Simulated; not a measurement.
A made-up structure of C$_{3}$H$_{5}$B, singlet:

| atom | x (Å) | y (Å) | z (Å) |
| --- | --- | --- | --- |
| C1 | -1.2434 | 1.5307 | -1.2061 |
| C2 | -0.5211 | 0.6733 | -0.5195 |
| B3 | 0.2281 | -0.2136 | 0.1918 |
| C4 | 1.0340 | -1.2357 | 0.9866 |
| H5 | 1.7376 | -2.0195 | 1.1057 |
| H6 | -1.8890 | 2.2680 | -0.7256 |
| H7 | 1.9366 | -1.5674 | 0.4682 |
| H8 | 0.3974 | -2.1211 | 1.1129 |
| H9 | 1.2977 | -0.8902 | 1.9890 |

It is relaxed with PBE-D4/def2-SVP and then PBE0-D4/def2-TZVP. Atoms count as bonded within 1.22 times the sum of their covalent radii (H–H: 0.88 Å). The end point is not checked to be a true minimum.

Does its bonding change? (Judge from chemistry; the calculation decides.)

By the calculation: Yes. Formed: none; broken: C4–H5, C4–H7.

Where it ends: The first stage lowers the energy by 5.44 eV in 13 steps. It ends as a complex of C₃H₃B ([CH][C][B][CH2]) + H₂:
C1  (-1.146, 1.585, -1.020)
C2  (-0.740, 0.797, -0.197)
B3  (-0.249, -0.157, 0.799)
C4  (0.218, -1.058, 1.736)
H5  (3.083, -2.221, -0.389)
H6  (-1.502, 2.279, -1.746)
H7  (2.488, -1.926, -0.045)
H8  (-0.119, -2.089, 1.771)
H9  (0.945, -0.786, 2.494)
(Å)

Labels in which every atom is bracketed show which atoms are joined, not bond orders.

For scale, one of the runs: PBE0-D4/def2-TZVP relaxation, 154 basis functions, launched by `dft run in.yaml --threads 2 --pin off --events-out ev --progress --plain --max-ram 4352MiB`. Hardware: 2 CPU threads of an Arm Neoverse V2, shared host. Wall time about 54 s.
